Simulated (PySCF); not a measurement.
Compound: C2H9NO3Si3.
Atom-mapped SMILES: `[CH3:1]/[N:2]=[CH:3]/[SiH:4]1[O:5][SiH2:6][O:7][SiH2:8][O:9]1`

Definitions: NICS(0) = −σiso at the ring centroid; NICS(1) = −σiso and NICS(1)zz = −σzz at ±1 Å along the ring normal z. Level: GIAO PBE0/pcSseg-1 (PySCF, non-relativistic, gas phase) on the PBE0-D3(BJ)/def2-SVP geometry, one conformer.

Ring bond lengths (Å), with Mayer bond orders in brackets: Si4–O5 1.667 (0.90), O5–Si6 1.661 (0.92), Si6–O7 1.663 (0.91), O7–Si8 1.663 (0.91), Si8–O9 1.661 (0.92), O9–Si4 1.667 (0.90).

Task: Give the NICS values of each ring in ppm.

Result: 
```json
{"ring": "Si4–O5–Si6–O7–Si8–O9", "type": "6-membered ring with 3 O and 3 Si; formal bonds all single", "NICS(0)": "-2.0", "NICS(1), two faces": "0.0 / 0.1", "NICS(1)zz, two faces": "3.5 / 3.9", "rms pucker (Å)": "0.03", "centre to ring atoms, mean (Å)": "1.65"}
```

Task: What can be read from them?

Result: 
- Si4–O5–Si6–O7–Si8–O9: mean NICS(1)zz 3.7 ppm, deshielded. Si4, Si6, Si8 have four or more neighbours; no verdict on aromaticity is drawn.

Task: What are the shieldings of the ring atoms and their hydrogens in the same run (means over atoms taken as equivalent)?

Result: 
```csv
atoms,environment,σ isotropic (ppm),"principal values of the symmetric part, first atom (ppm)"
Si4,oxygen-bound silicon,390.9,"364.6, 388.4, 419.6"
O5 (×2),siloxane oxygen,243.9,"186.0, 235.2, 310.7"
Si6 (×2),oxygen-bound silicon,384.9,"356.8, 393.8, 404.3"
O7,siloxane oxygen,251.0,"187.7, 226.1, 339.3"
H on Si4,Si–H hydrogen,26.33,"23.1, 24.2, 31.7"
H on Si6 (×2),Si–H hydrogen,26.03,"23.1, 23.5, 31.5"
H on Si6 (×2),Si–H hydrogen,26.00,"23.0, 23.4, 31.6"
```

Task: How do the values depend on the level or the medium?

Result: 
| level | NICS(0), Si4–O5–Si6–O7–Si8–O9 | mean NICS(1)zz, Si4–O5–Si6–O7–Si8–O9 |
| --- | --- | --- |
| PBE0/pcSseg-1, gas | -2.0 | 3.7 |
| wB97X-D/pcSseg-1, gas | -2.0 | 3.5 |
| PBE0/pcSseg-1, IEF-PCM chloroform | -2.0 | 3.7 |

The geometry is the same throughout; the continuum's cavity takes Bondi-type radii × 1.2.

Wall times with 18 atoms in the input: PBE0/pcSseg-1 NMR shielding (2 runs), 77 to 78 s each; wB97X-D/pcSseg-1 NMR shielding, 96 s. They ran on one thread of Arm Neoverse N1. Each time covers all that its run computed. The hosts were shared with other jobs, which can slow a run.
